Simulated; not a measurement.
Program: an electronic-structure code.

The input (input.yaml):

```yaml
crystal:
  periodic: [false, false, false]
  atoms:
    - { symbol: Al, position_ang: [-0.991047, 1.098502, -0.949799] }
    - { symbol: S, position_ang: [1.14064, 1.809761, -1.078849] }
    - { symbol: Al, position_ang: [1.858939, -0.017522, -0.184196] }
    - { symbol: Si, position_ang: [-0.061223, -1.037674, 0.967256] }
    - { symbol: H, position_ang: [-1.348219, -0.151412, -1.867329] }
    - { symbol: H, position_ang: [-2.063994, 2.127176, -0.400185] }
    - { symbol: H, position_ang: [3.360028, -0.515376, -0.168423] }
    - { symbol: H, position_ang: [-0.650317, -2.326457, 0.497179] }
    - { symbol: H, position_ang: [-1.173641, 0.001581, 0.724368] }
    - { symbol: H, position_ang: [0.012034, -1.039679, 2.462878] }
basis:
  gaussian: { orbitals: def2-SVP }
hamiltonian:
  xc: pbe0
  dispersion: d4
neb:
  order_check: false
  images: 2
  f_tol: 0.03
  max_iterations: 8
  initial_path: idpp
  climbing: false
  final_atoms:
    - { symbol: Al, position_ang: [-0.9467985, 1.31103137, -0.67865547] }
    - { symbol: S, position_ang: [1.03325398, 1.27372869, -1.74720626] }
    - { symbol: Al, position_ang: [1.83955727, -0.11778766, -0.30889282] }
    - { symbol: Si, position_ang: [-0.08564277, -1.15828828, 0.81494463] }
    - { symbol: H, position_ang: [-0.92456347, 1.96216595, 0.77310255] }
    - { symbol: H, position_ang: [-2.25232927, 1.18889209, -1.56807078] }
    - { symbol: H, position_ang: [3.36757791, -0.4803848, -0.12503619] }
    - { symbol: H, position_ang: [-0.30258183, -2.60846857, 0.51193842] }
    - { symbol: H, position_ang: [-1.27562123, -0.51847492, 0.07260171] }
    - { symbol: H, position_ang: [-0.36965208, -0.90351388, 2.2581742] }
  relax_end_points: true
```

Command:

```bash
$ dft run input.yaml --threads 2 --pin off --max-ram 3072MiB --backend cpu --events-out ev --progress --plain --runs-dir out
```

What happens when this is run?

The program refused the input.

```
Error: invalid value for `basis.gaussian`: such a run doesn't read neb.relax_end_points; remove what it names
```

Run time: the PBE0-D4/def2-SVP path search behind this (10 atoms in its input) lasted 0.02 s of wall time on 2 threads of Intel Xeon Platinum 8488C (Sapphire Rapids). The host was shared, and the program was a development build.
